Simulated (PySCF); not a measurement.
**How the electrostatic solvation energy scales with the dielectric constant**

System: Al(OH)₂(SCH₃) (CH₅AlO₂S), singlet, geometry from GFN2-xTB (such geometries of metal compounds can be far from the true shape). Level: PySCF with M062X/6-31G. Sums are taken with unrounded values, so a last digit can differ.

IEF-PCM at a fixed geometry gives E(solvent) - E(gas) = -9.73 kcal/mol in acetonitrile (ε = 35.688). Other solvents: 2-propanol (ε = 19.264), dichloromethane (ε = 8.93).

### Question
Estimate the other solvents by scaling with f(ε) = (ε - 1)/(2ε + 1) (Onsager, for a dipole).

### Answer
f = 0.4793 for acetonitrile; each estimate is -9.73 × f(ε)/0.4793.
| solvent | f(ε) | estimate (kcal/mol) | IEF-PCM run (kcal/mol) |
|---|---|---|---|
| 2-propanol | 0.4621 | -9.38 | -9.35 |
| dichloromethane | 0.4205 | -8.53 | -8.46 |
The scaling leaves out higher multipoles, the cavity's shape and the solute's polarisation. Cavity and dispersion terms are in neither column.
